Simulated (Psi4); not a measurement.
Intended: Li (SMILES [Li-]), charge -1, singlet (a gas-phase anion, which may not be bound at this level), Psi4 with PBE/def2-SVP.

The Psi4 input:
```
memory 2 GB

molecule {
1 -1
  Li    0.00000000    0.00000000    0.00000000
}

set basis def2-svp

energy('pbe')
print_variables()
```

Output, abridged:

```
Traceback (most recent call last):
  File "psi4", line 375, in <module>
  File "<string>", line 15, in <module>
  File "site-packages/psi4/driver/molutil.py", line 285, in geometry
  File "site-packages/qcelemental/molparse/from_string.py", line 263, in from_string
  File "site-packages/qcelemental/molparse/from_string.py", line 237, in from_string
  File "site-packages/qcelemental/molparse/from_string.py", line 218, in parse_as_psi4_ish

qcelemental.exceptions.MoleculeFormatError: Unprocessable Molecule remnants under [psi4, xyz, xyz+, psi4+]:
1 -1

Printing out the relevant lines from the Psithon --> Python processed input file:
    from psi4.driver.wrapper_database import database, db, DB_RGT, DB_RXN
    from psi4.driver.wrapper_autofrag import auto_fragments
    psi4_io = core.IOManager.shared_object()
    core.set_memory_bytes(2000000000)

--> geometry("""
    1 -1
      Li    0.00000000    0.00000000    0.00000000
    """)
    core.IO.set_default_namespace("")
    core.set_global_option("BASIS", "def2-svp")

!------------------------------------------------------------------!
!                                                                  !
!  Unprocessable Molecule remnants under [psi4, xyz, xyz+, psi4+]: !
! 1 -1                                                             !
!                                                                  !
!------------------------------------------------------------------!
```

Q: What went wrong, and how is it mended?

A: Charge and multiplicity are swapped. The program stops before any SCF cycle: `qcelemental.exceptions.MoleculeFormatError: Unprocessable Molecule remnants under [psi4, xyz, xyz+, psi4+]:`. Mend: -1 1.
```diff
 molecule {
-1 -1
+-1 1
```
The mended run converges to -7.47073 Eh.
